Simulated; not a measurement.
Results of a calculation; reference values are marked as such.
Species: Np+. Configuration: [Hg] 5f4 6p5.5 6d1 7s1 7d0.5 (fractional occupations, a model configuration). Code: a radial shooting solver on a logarithmic mesh with Libxc functionals. Model: scalar-relativistic Kohn-Sham, LDA (Slater exchange, VWN5 correlation), spin-polarised, spherical densities, finite nucleus; open shells are filled with parallel spins first (spin-orbit coupling, left out, can overturn this in heavy ions); Fermi nuclear charge, rms radius 5.7436 fm.

Local quantities along the radius. ELF = 1/(1 + alpha^2) is the electron localisation function; alpha = (tau - tau_W)/tau_unif compares the Pauli kinetic energy density with that of the uniform gas (summed over spins). tau is taken from the large components.

| r (bohr) | ELF | alpha |
|---|---|---|
| 0.0007584 | 1.000 | 0.01871 |
| 0.001061 | 1.000 | 0.02151 |
| 0.001497 | 0.999 | 0.02600 |
| 0.002095 | 0.999 | 0.03321 |
| 0.002955 | 0.998 | 0.04628 |
| 0.004135 | 0.995 | 0.07107 |
| 0.005833 | 0.984 | 0.1266 |
| 0.008162 | 0.936 | 0.2608 |
| 0.01151 | 0.723 | 0.6193 |
| 0.01611 | 0.390 | 1.249 |
| 0.02273 | 0.387 | 1.259 |
| 0.0318 | 0.661 | 0.7161 |
| 0.04486 | 0.725 | 0.6154 |
| 0.06327 | 0.426 | 1.161 |
| 0.08854 | 0.448 | 1.111 |
| 0.1249 | 0.705 | 0.6466 |
| 0.1748 | 0.388 | 1.255 |
| 0.2465 | 0.518 | 0.9648 |
| 0.345 | 0.696 | 0.6602 |
| 0.4866 | 0.320 | 1.458 |
| 0.6809 | 0.604 | 0.8099 |
| 0.9605 | 0.496 | 1.009 |
| 1.344 | 0.440 | 1.127 |
| 1.896 | 0.538 | 0.9266 |
| 2.653 | 0.303 | 1.517 |
| 3.742 | 0.273 | 1.633 |
| 5.279 | 0.036 | 5.176 |
| 7.387 | 0.030 | 5.639 |
| 10.42 | 0.022 | 6.702 |
| 14.58 | 0.002 | 25.17 |

On this mesh the ELF has minima near r = 0.019, 0.075, 0.21, 0.49, 1.1 bohr, which separate the shells, and maxima near 0.038 (0.74), 0.12 (0.71), 0.34 (0.70), 0.81 (0.63), 1.6 (0.54), 3.7 (0.27).

Self-consistent cycle (total energy in hartree, residual of the potential): 1: -28727.50271, 1e+01; 2: -28733.73496, 7e+00; 3: -28733.89510, 1e+00; 4: -28733.48027, 1e-01; 5: -28733.48017, 1e-01; 6: -28733.48183, 5e-02; 7: -28733.48356, 3e-03; 8: -28733.48359, 6e-04; 9: -28733.48359, 8e-05; 10: -28733.48359, 1e-05; 11: -28733.48359, 8e-06; 12: -28733.48359, 1e-06; 13: -28733.48359, 7e-08; 14: -28733.48359, 2e-08; 15: -28733.48359, 9e-09.

Cost: the calculation behind this needed 0.37 s of wall time on one thread (processor not recorded).
